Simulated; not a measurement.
**Question.** Predict a relaxed structure of `c1c[se]c(-c2ccc(-c3ccc(-c4ccc(-c5ccc[se]5)[se]4)[se]3)[se]2)c1`, charge 0, singlet, at PBE-D4/def2-SVP.

**Answer.** 
Cartesian coordinates in Å:
```
C -5.2151 4.3912 -6.0443
C -6.3462 3.9733 -5.3734
Se -5.9111 2.9287 -3.8863
C -4.0847 3.1661 -4.3375
C -3.0139 2.5878 -3.5627
C -1.6417 2.6962 -3.7891
C -0.8058 2.0239 -2.8673
C -1.4499 1.3320 -1.8407
C -0.8815 0.5665 -0.7701
C -1.5242 -0.1244 0.2582
C -0.6845 -0.7944 1.1777
C 0.6878 -0.6860 0.9486
C 1.7784 -1.2440 1.6940
C 3.1489 -1.1320 1.4591
C 3.9940 -1.8000 2.3763
C 3.3585 -2.4910 3.4063
C 3.9396 -3.2562 4.4777
C 3.3073 -3.9502 5.5056
C 4.1681 -4.6188 6.4240
C 5.5159 -4.4833 6.1638
Se 5.8236 -3.4368 4.6459
Se 1.4772 -2.3054 3.2401
Se 0.9998 0.3753 -0.5953
Se -3.3294 1.5269 -2.0250
C -3.9813 3.9533 -5.4830
H -5.2672 5.0172 -6.9474
H -7.3942 4.1849 -5.6181
H -1.2392 3.2716 -4.6347
H 0.2919 2.0414 -2.9484
H -2.6215 -0.1426 0.3430
H -1.0838 -1.3697 2.0270
H 3.5436 -0.5563 0.6081
H 5.0909 -1.7790 2.2867
H 2.2105 -3.9763 5.5962
H 3.7895 -5.2003 7.2774
H 6.3570 -4.9049 6.7279
H -3.0073 4.2153 -5.9202
```
Point group Cs (tolerance 0.1 Å). This is one stationary point.

Single mean-field runs in def2-SVP are fitted with def2-universal-jkfit.

Time and hardware: the PBE-D4/def2-SVP relaxation behind this (37 atoms in its input) took 26 s (wall time) on one NVIDIA H100 GPU, with 2 threads of AMD EPYC 7R13. Launch command: `dft run in.yaml --threads 2 --pin off --events-out ev --progress --plain --max-ram 22528MiB --backend cuda --devices 0, --max-vram 18GiB`. The host and GPU were shared with other jobs. The program was a development build.
